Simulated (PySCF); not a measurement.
A GIAO shielding run with PySCF 2.14 (density fitting, non-relativistic, gas phase) on `[SiH3][CH2][Ti]([CH2][SiH3])([CH2][SiH3])[CH2][SiH3]`, C₄H₂₀Si₄Ti:

```
$ OMP_NUM_THREADS=2 python probes_run.py task.json out

{"job": {"kind": "nmr", "xc": "PBE", "basis": {"default": "pcSseg-1", "Ti": "pcSseg-2"}, "pop": false}, "charge": 0, "multiplicity": 1}
Ti     0.007654    -0.014749    -0.001979
C      0.025397    -0.040283     2.045746
Si    -1.650883    -0.099274     2.873924
H      0.635257    -0.923276     2.317620
H      0.576726     0.867857     2.356766
H     -2.398842     1.165675     2.586842
H     -2.463451    -1.239527     2.342378
H     -1.566201    -0.256902     4.360835
C      1.934906    -0.023387    -0.694395
Si     2.953826     1.501745    -0.324622
H      2.407839    -0.921763    -0.253031
H      1.849727    -0.182024    -1.786839
H      2.278894     2.726905    -0.857477
H      3.101626     1.668847     1.156260
H      4.327637     1.443074    -0.918225
C     -0.945329     1.675953    -0.656872
Si    -0.927046     1.948969    -2.507762
H     -1.986330     1.602033    -0.288029
H     -0.448801     2.512542    -0.128197
H      0.479465     1.986241    -3.019884
H     -1.631963     0.820175    -3.194474
H     -1.596832     3.224778    -2.917856
C     -0.986065    -1.665974    -0.695532
Si    -0.423531    -3.321009    -0.029180
H     -2.049377    -1.488119    -0.443448
H     -0.883721    -1.638089    -1.797664
H      1.018587    -3.545988    -0.366618
H     -0.553295    -3.357486     1.461532
H     -1.205393    -4.469121    -0.589278
```

Hardware: 2 threads of an Intel Xeon Platinum 8259CL, shared host.

Q: How large is the calculation?

A: 122 electrons, 337 basis functions and 1762 auxiliary functions.

Q: How long does it take, and how much memory does it need?

A: 3.8 min of wall time, with 14 SCF cycles; peak memory 3.1 GiB. Times on a shared host scatter by some tens of per cent.

Q: And these other runs on the same molecule and hardware: GIAO shielding at B3LYP/pcSseg-1 (pcSseg-2 on Ti); GIAO shielding at PBE0/pcSseg-1 (pcSseg-2 on Ti)?

A: B3LYP/pcSseg-1 (pcSseg-2 on Ti): 337 functions, 3.3 min; PBE0/pcSseg-1 (pcSseg-2 on Ti): 337 functions, 4.5 min.
